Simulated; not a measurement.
Results of a calculation; reference values are marked as such.
Ga4+, configuration [Ar] 3d9.

Level of theory: Dirac Kohn-Sham, LDA (Slater exchange, Perdew-Wang correlation), spin-unpolarised, spherical densities, point nucleus; open shells fill j = l - 1/2 first (a radial shooting solver on a logarithmic mesh with Libxc functionals).

Energy parts (eV):
total: -52699.812
kinetic: 53730.542
electron-nucleus: -125672.526
Hartree: 21174.785
exchange-correlation: -1932.613

Orbitals (lengths in bohr, moments of r in powers of bohr):
orbital,occ.,eigenvalue (eV),<r^4>,small-component weight
1s1/2,2,-10267.50,0.00002612,1.25e-02
2s1/2,2,-1319.230,0.005466,2.40e-03
2p1/2,2,-1175.976,0.003857,2.40e-03
2p3/2,4,-1148.380,0.004101,2.35e-03
3s1/2,2,-205.3901,0.3777,5.52e-04
3p1/2,2,-158.8839,0.4638,5.06e-04
3p3/2,4,-155.1644,0.4925,4.94e-04
3d3/2,4,-76.3366,1.063,3.77e-04
3d5/2,5,-75.8258,1.086,3.74e-04

The highest occupied level is 3d5/2 at -75.826 eV. Summed over all electrons, <r^2> = 10.78 bohr^2, which gives a Langevin (diamagnetic) susceptibility term of -8.54 x 10^-6 cm^3/mol.

Cost: the calculation behind this needed 0.08 s of wall time on one thread (processor not recorded).
